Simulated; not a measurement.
Start from `C[CH](C)[InH2]` and change one atom or group to get `C[CH](C)[GeH]`.

PBE0-D4/def2-TZVP geometries, multiplicity 1.

Elements past krypton have def2 core potentials. Scalar relativity is left out up to krypton.

```csv
property,`C[CH](C)[InH2]`
HOMO–LUMO gap (ωB97M-V/def2-TZVPP) / eV,8.74
LUMO energy (ωB97M-V/def2-TZVPP) / eV,-0.14
LUMO energy (PBE0/def2-TZVPP) / eV,-1.57
LUMO energy (B3LYP/def2-TZVPP) / eV,-1.86
HOMO energy (PBE/def2-TZVPP) / eV,-5.69
size of the dipole moment (B3LYP/def2-TZVPP) / D,0.95
```

Problem. What does the change do to each property? (Estimate.)

Solution. Computed: 
```csv
property,`C[CH](C)[GeH]`,shift
HOMO–LUMO gap (ωB97M-V/def2-TZVPP) / eV,7.71,-1.03
LUMO energy (ωB97M-V/def2-TZVPP) / eV,-0.55,-0.41
LUMO energy (PBE0/def2-TZVPP) / eV,-2.50,-0.93
LUMO energy (B3LYP/def2-TZVPP) / eV,-2.76,-0.90
HOMO energy (PBE/def2-TZVPP) / eV,-5.14,0.55
size of the dipole moment (B3LYP/def2-TZVPP) / D,0.93,-0.02
```

With PBE0 the HOMO rises by 0.60 eV and the LUMO falls by 0.93 eV, so the gap narrows by about 1.53 eV. PBE moves the HOMO by 0.55 eV and ωB97M-V by 0.62 eV. Dipoles are sizes alone; their direction can turn.

B3LYP here is the variant with VWN-RPA as its local correlation; programs differ in this.

Wall-clock times of runs on species here (12 to 13 atoms): PBE0-D4/def2-TZVPP single point (2 runs), 2.8 to 7 s each; PBE0-D4/def2-TZVP vibrational analysis (2 runs), 2.4 to 10 min each. They ran on 2 to 4 threads of Arm Neoverse V2 (where recorded). Some hosts were shared, and the program was a development build.
